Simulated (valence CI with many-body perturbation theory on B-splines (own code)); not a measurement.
**Which ion has this spectrum?**

A relativistic CI+MBPT calculation for an atom or ion with 14 electrons gives these levels (Ry):

```tsv
J	Parity	E	g
0	even	0.00	
1	even	269.77	1.47
2	even	270.70	1.13
2	odd	294.21	1.45
1	odd	297.15	1.05
2	odd	298.37	0.73
1	odd	305.53	0.88
1	even	323.59	0.46
2	even	324.68	1.07
2	odd	348.11	1.26
3	odd	348.52	1.07
3	even	372.64	1.30
2	even	374.76	1.03
2	even	542.05	1.30
```

The energies are calculated, and their last digits are not significant.

**Question.** Which is it?
A. Ts103+
B. Og104+
C. Lv102+
D. Mc101+

**Answer.** C. Lv102+, ground level (3s^2 3p1/2^2) J=0.

Time and hardware: the calculation behind this took 2.2 min on one thread of Arm Neoverse V1. The host was shared with other jobs.
